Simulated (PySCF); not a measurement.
Intended: CHF2 (SMILES F[CH-]F), charge -1, singlet, geometry from GFN2-xTB (in this run its highest filled SCF level lies above zero, so its values depend strongly on the basis, on diffuse functions most of all), PySCF with HF/STO-3G.

The PySCF input:
```python
from pyscf import gto, scf

mol = gto.M(
    atom='''
C 
F  1 1.464240
F  1 1.464240 2 101.254718
H  1 1.138987 2 100.971291 3 103.664690
''',
    basis='sto-3g',
    charge=-1,
    spin=0,
    verbose=4,
)

mf = scf.RHF(mol)
mf.max_cycles = 200
mf.conv_tol = 1e-2
mf.kernel()
```

It wrote (shortened):

```
PySCF version 2.14.0

[INPUT] verbose = 4
[INPUT] num. atoms = 4
[INPUT] num. electrons = 26
[INPUT] charge = -1
[INPUT] spin (= nelec alpha-beta = 2S) = 0
[INPUT] symmetry False subgroup None
[INPUT] Mole.unit = angstrom
[INPUT] Symbol           X                Y                Z      unit          X                Y                Z       unit  Magmom
[INPUT]  1 C      0.000000000000   0.000000000000   0.000000000000 AA    0.000000000000   0.000000000000   0.000000000000 Bohr   0.0
[INPUT]  2 F      1.464240000000   0.000000000000   0.000000000000 AA    2.767012580633   0.000000000000   0.000000000000 Bohr   0.0
[INPUT]  3 F     -0.285777307684   0.000000000000   1.436081511619 AA   -0.540040844139   0.000000000000   2.713800749511 Bohr   0.0
[INPUT]  4 H     -0.216768715162   1.086519453542  -0.264155612036 AA   -0.409633504031   2.053224196207  -0.499181761015 Bohr   0.0

nuclear repulsion = 65.47088028449
number of shells = 10
number of NR pGTOs = 48
number of NR cGTOs = 16
basis = sto-3g
ecp = {}

******** <class 'pyscf.scf.hf.RHF'> ********
method = RHF
initial guess = minao
damping factor = 0
level_shift factor = 0
DIIS = <class 'pyscf.scf.diis.CDIIS'>
diis_start_cycle = 1
diis_space = 8
diis_damp = 0
SCF conv_tol = 0.01
SCF conv_tol_grad = None
SCF max_cycles = 50
direct_scf = True
direct_scf_tol = 1e-13
<class 'pyscf.scf.hf.RHF'> does not have attributes  max_cycles
Set gradient conv threshold to 0.1
Initial guess from minao.
init E= -233.613223274058
  HOMO = -0.129166116842972  LUMO = 0.310972034081388  gap/eV = 11.97677
cycle= 1 E= -233.719945291775  delta_E= -0.107  |g|= 0.388  |ddm|= 2.37
  HOMO = 0.109898470523729  LUMO = 0.879148277356397  gap/eV = 20.93235
cycle= 2 E= -233.797004604583  delta_E= -0.0771  |g|=  0.1  |ddm|= 0.742
  HOMO = 0.12965269400349  LUMO = 0.924664912461798  gap/eV = 21.63338
cycle= 3 E= -233.802053141588  delta_E= -0.00505  |g|= 0.033  |ddm|= 0.173
  HOMO = 0.12024787151942  LUMO = 0.919037766197048  gap/eV = 21.73618
Extra cycle  E= -233.802872711748  delta_E= -0.00082  |g|= 0.0139  |ddm|= 0.0799
converged SCF energy = -233.802872711748
```

Problem. Why isn't this the intended calculation, and what should change?

Solution. mf.max_cycles is no attribute (max_cycle is), and conv_tol is loose. The run ends without an error, but with the wrong result: -233.80287 Eh against -233.80306 Eh for the correct input (0.116 kcal/mol). Mend: drop both lines.
```diff
 mf = scf.RHF(mol)
-mf.max_cycles = 200
-mf.conv_tol = 1e-2
 mf.kernel()
```
